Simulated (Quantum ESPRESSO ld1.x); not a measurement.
Results of a calculation; reference values are marked as such.
The aim is neutral radium in [Rn] 7s2. This ld1.x (Quantum ESPRESSO 7.5) run was made with `OMP_NUM_THREADS=1 ld1.x < ld1.in > ld1.out`. Can the result be used? Name any fault.

```
 &input
    zed=88.0,
    iswitch=1,
    rel=0,
    dft='PBESOL',
    config='[Rn] 7s2',
    beta=1.5,
    prefix='ld1',
    max_out_wfc=37,
    file_charge='ld1.rho',
 /
```

Output (excerpt):

```
     Program LD1 v.7.5 starts

     --------------------------- All-electron run ----------------------------

     atomic number is 88.00
     dft =PBESOL   lsd =0 sic =0 latt =0  beta=1.50 tr2=1.0E-14
     Exchange-correlation= PBESOL
                           (   1   4  10   8   0   0   0)
     mesh =2011 r(mesh) =  99.74961 a.u. xmin = -7.00 dx = 0.00800
     1 Ry =  13.60569312 eV

     n l     nl                  e(Ry)          e(Ha)          e(eV)
     1 0     1S 1( 2.00)     -6727.8368     -3363.9184    -91536.8828
     2 0     2S 1( 2.00)     -1154.4980      -577.2490    -15707.7449
     2 1     2P 1( 6.00)     -1115.1122      -557.5561    -15171.8749
     3 0     3S 1( 2.00)      -285.3278      -142.6639     -3882.0829
     3 1     3P 1( 6.00)      -266.2530      -133.1265     -3622.5566
     4 0     4S 1( 2.00)       -69.1045       -34.5523      -940.2149
     4 1     4P 1( 6.00)       -60.4699       -30.2349      -822.7348
     3 2     3D 1(10.00)      -230.5974      -115.2987     -3137.4380
     5 0     5S 1( 2.00)       -14.2848        -7.1424      -194.3544
     5 1     5P 1( 6.00)       -11.0960        -5.5480      -150.9688
     4 2     4D 1(10.00)       -44.4193       -22.2097      -604.3555
     6 0     6S 1( 2.00)        -2.0957        -1.0479       -28.5140
     5 2     5D 1(10.00)        -5.6360        -2.8180       -76.6821
     4 3     4F 1(14.00)       -22.3447       -11.1724      -304.0153
     6 1     6P 1( 6.00)        -1.2645        -0.6323       -17.2050
     7 0     7S 1( 2.00)        -0.2210        -0.1105        -3.0073

     final scf error:  5.6E-15 reached in  43 iterations

     Etot =  -46186.447772 Ry,  -23093.223886 Ha, -628398.634824 eV

     Ekin =   46175.717132 Ry,   23087.858566 Ha,  628252.637029 eV
     Encl = -109652.469135 Ry,  -54826.234568 Ha,-1491897.845235 eV
     Eh   =   18090.768198 Ry,    9045.384099 Ha,  246137.440467 eV
     Exc  =    -800.463966 Ry,    -400.231983 Ha,  -10890.867084 eV
```

Answer. Yes, it can be used (harmless). The line at issue: beta=1.5. The Broyden-type mixing copes: 43 iterations against 38, same energy.

Timing: of two timed runs behind this, the shorter needed 0.68 s of wall time and the longer 0.73 s, on one thread (processor not recorded).
